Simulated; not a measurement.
Relaxation path of Zn(Et)(SH) (intended: SMILES C[CH2][Zn][SH]) (torsions set: Zn1-C2-C3-H6 = 90 deg). Method: PBE-D3(BJ)/def2-TZVP, restricted.

SMILES: C[CH2][Zn][SH]
```xyz
10

Zn    -0.2852     1.0538     0.9002
C      0.4061    -0.7340     0.1605
C      0.3665    -0.8390    -1.3588
H     -0.1956    -1.5310     0.5939
H      1.4276    -0.8776     0.5075
H      1.2911    -0.4841    -1.8097
H     -0.4616    -0.2690    -1.7794
H      0.2317    -1.8822    -1.6504
S     -1.0492     3.0694     1.7298
H     -1.7315     2.4938     2.7068
```
Charge 0, spin multiplicity 1.

Energy above the end point at the optimiser's evaluations (trial steps that it rejected included):

```
evaluation | kcal/mol
        1 | ############################## 5.27
        2 | ######## 1.49
        3 | ##### 0.83
        4 | # 0.16
        6 |  0.05
        7 |  0.04
        8 |  0.04
        9 |  0.04
       10 |  0.05
       11 |  0.04
       12 |  0.05
       14 |  0.04
       15 |  0.03
       16 |  0.03
       17 |  0.04
       18 |  0.03
       19 |  0.03
       20 |  0.03
       21 |  0.02
       23 |  0.02
       24 |  0.04
       25 |  0.02
       26 |  0.03
       27 |  0.01
       28 |  0.01
       29 |  0.01
       31 |  0.00
       32 |  0.00
       33 |  0.00
       34 |  0.00
```

Distances along the way (Å):

| evaluation | Zn1–S9 | Zn1–C2 | S9–H10 |
|---|---|---|---|
| 1 | 2.31 | 2.05 | 1.32 |
| 7 | 2.19 | 1.95 | 1.36 |
| 14 | 2.19 | 1.95 | 1.36 |
| 20 | 2.19 | 1.95 | 1.36 |
| 27 | 2.19 | 1.95 | 1.36 |
| 34 | 2.19 | 1.95 | 1.36 |

Outcome: the intended bonds are there; minimum (C1).
